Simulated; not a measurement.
Born–Oppenheimer molecular dynamics of C₂H₇AlFO (12 atoms, charge 0, multiplicity 2). It starts at the highest image of a converged band, a first-order saddle point between two minima.

These are results of UKS PBE0-D4/def2-SVP, not measurements.

```json
{
 "ensemble": "NVE (velocity Verlet)",
 "time step": "0.5 fs",
 "steps asked": "200",
 "starting velocities drawn for": "300 K",
 "seed": "10689"
}
```

Frames 1 fs apart, positions in Å.

Velocities at 50 fs (Å/ps):

```
Al -4.23 3.14 -7.77
H 10.24 -0.19 5.73
C -3.55 -0.96 -1.46
H -18.29 11.15 1.72
H 2.33 -7.42 0.81
C 3.20 0.01 8.47
H 15.31 -6.24 -1.78
H 2.32 14.03 17.76
H -3.01 -19.66 3.49
O 0.03 -1.46 1.59
H 11.69 -30.47 7.59
F 5.11 -0.56 3.40
```

```xyz
12
Properties=species:S:1:pos:R:3 time_fs=50 energy_less_start_eV=0.007 T=295
Al -0.216 0.273 -0.357
H 0.003 0.745 2.432
C 1.673 0.045 -0.883
H 1.894 -0.986 -1.129
H 1.836 0.604 -1.834
C 2.702 0.520 0.220
H 3.653 0.848 -0.246
H 2.323 1.440 0.738
H 2.924 -0.285 0.962
O -1.340 -0.985 -0.662
H -2.275 -0.750 -0.691
F 0.336 -0.027 2.018
12
Properties=species:S:1:pos:R:3 time_fs=51 energy_less_start_eV=0.050 T=263
Al -0.220 0.276 -0.364
H 0.014 0.743 2.436
C 1.670 0.045 -0.884
H 1.876 -0.979 -1.129
H 1.838 0.596 -1.832
C 2.705 0.520 0.228
H 3.668 0.840 -0.247
H 2.327 1.451 0.756
H 2.920 -0.302 0.963
O -1.340 -0.986 -0.661
H -2.264 -0.781 -0.683
F 0.341 -0.028 2.021
12
Properties=species:S:1:pos:R:3 time_fs=52 energy_less_start_eV=0.073 T=245
Al -0.224 0.279 -0.372
H 0.027 0.738 2.439
C 1.667 0.045 -0.885
H 1.858 -0.983 -1.130
H 1.839 0.590 -1.827
C 2.708 0.521 0.236
H 3.679 0.829 -0.245
H 2.333 1.453 0.771
H 2.913 -0.312 0.961
O -1.340 -0.988 -0.659
H -2.260 -0.812 -0.675
F 0.346 -0.028 2.025
12
Properties=species:S:1:pos:R:3 time_fs=53 energy_less_start_eV=0.054 T=259
Al -0.228 0.283 -0.380
H 0.039 0.734 2.441
C 1.665 0.047 -0.884
H 1.841 -0.996 -1.133
H 1.840 0.586 -1.823
C 2.710 0.521 0.242
H 3.684 0.815 -0.239
H 2.344 1.445 0.784
H 2.904 -0.315 0.956
O -1.339 -0.990 -0.658
H -2.269 -0.841 -0.667
F 0.350 -0.029 2.028
12
Properties=species:S:1:pos:R:3 time_fs=54 energy_less_start_eV=0.028 T=279
Al -0.232 0.286 -0.387
H 0.051 0.732 2.444
C 1.664 0.049 -0.882
H 1.825 -1.016 -1.137
H 1.841 0.584 -1.819
C 2.712 0.522 0.248
H 3.684 0.797 -0.230
H 2.357 1.429 0.795
H 2.894 -0.312 0.949
O -1.337 -0.992 -0.656
H -2.287 -0.870 -0.658
F 0.355 -0.029 2.031
12
Properties=species:S:1:pos:R:3 time_fs=55 energy_less_start_eV=0.038 T=271
Al -0.236 0.289 -0.395
H 0.060 0.735 2.450
C 1.664 0.051 -0.879
H 1.808 -1.035 -1.139
H 1.842 0.586 -1.817
C 2.713 0.523 0.253
H 3.680 0.778 -0.218
H 2.371 1.408 0.804
H 2.882 -0.306 0.942
O -1.336 -0.994 -0.655
H -2.306 -0.898 -0.649
F 0.360 -0.030 2.034
12
Properties=species:S:1:pos:R:3 time_fs=56 energy_less_start_eV=0.073 T=244
Al -0.240 0.293 -0.402
H 0.069 0.741 2.456
C 1.665 0.052 -0.875
H 1.792 -1.049 -1.139
H 1.844 0.590 -1.818
C 2.713 0.523 0.256
H 3.675 0.758 -0.205
H 2.384 1.388 0.814
H 2.871 -0.300 0.939
O -1.335 -0.996 -0.654
H -2.317 -0.928 -0.640
F 0.365 -0.031 2.037
12
Properties=species:S:1:pos:R:3 time_fs=57 energy_less_start_eV=0.093 T=230
Al -0.243 0.297 -0.409
H 0.078 0.747 2.463
C 1.666 0.054 -0.870
H 1.776 -1.053 -1.135
H 1.846 0.596 -1.819
C 2.713 0.523 0.258
H 3.672 0.739 -0.193
H 2.395 1.373 0.827
H 2.861 -0.298 0.940
O -1.335 -0.998 -0.652
H -2.316 -0.958 -0.630
F 0.370 -0.032 2.040
12
Properties=species:S:1:pos:R:3 time_fs=58 energy_less_start_eV=0.073 T=244
Al -0.247 0.300 -0.416
H 0.088 0.751 2.467
C 1.668 0.055 -0.865
H 1.761 -1.047 -1.127
H 1.847 0.603 -1.818
C 2.712 0.521 0.258
H 3.676 0.723 -0.183
H 2.402 1.366 0.844
H 2.850 -0.301 0.948
O -1.335 -1.001 -0.651
H -2.303 -0.987 -0.620
F 0.374 -0.033 2.042
12
Properties=species:S:1:pos:R:3 time_fs=59 energy_less_start_eV=0.043 T=267
Al -0.251 0.304 -0.423
H 0.099 0.750 2.469
C 1.670 0.056 -0.859
H 1.748 -1.032 -1.116
H 1.849 0.608 -1.815
C 2.710 0.518 0.256
H 3.685 0.708 -0.177
H 2.405 1.367 0.863
H 2.841 -0.307 0.960
O -1.336 -1.004 -0.650
H -2.285 -1.016 -0.609
F 0.379 -0.033 2.045
12
Properties=species:S:1:pos:R:3 time_fs=60 energy_less_start_eV=0.040 T=270
Al -0.254 0.308 -0.430
H 0.112 0.747 2.469
C 1.673 0.058 -0.853
H 1.737 -1.013 -1.103
H 1.850 0.612 -1.808
C 2.707 0.514 0.254
H 3.699 0.696 -0.172
H 2.406 1.373 0.882
H 2.832 -0.316 0.974
O -1.337 -1.006 -0.649
H -2.270 -1.045 -0.599
F 0.383 -0.034 2.048
12
Properties=species:S:1:pos:R:3 time_fs=61 energy_less_start_eV=0.057 T=256
Al -0.258 0.312 -0.437
H 0.124 0.743 2.469
C 1.677 0.060 -0.847
H 1.729 -0.994 -1.089
H 1.850 0.614 -1.798
C 2.703 0.510 0.251
H 3.715 0.687 -0.169
H 2.407 1.380 0.897
H 2.822 -0.323 0.987
O -1.336 -1.009 -0.648
H -2.268 -1.073 -0.587
F 0.388 -0.034 2.051
```

Of the whole run (100 fs, mean temperature of the second half 216 K): The conserved energy stayed within 0.17 meV per atom of its start (net change 0.071 meV per atom), so the integration is sound. A run of 0.1 ps of so small a system gives no equilibrium averages.

Time of the run: 6 min on 4 threads of Arm Neoverse V2, on a shared host, peak memory 0.32 GiB.
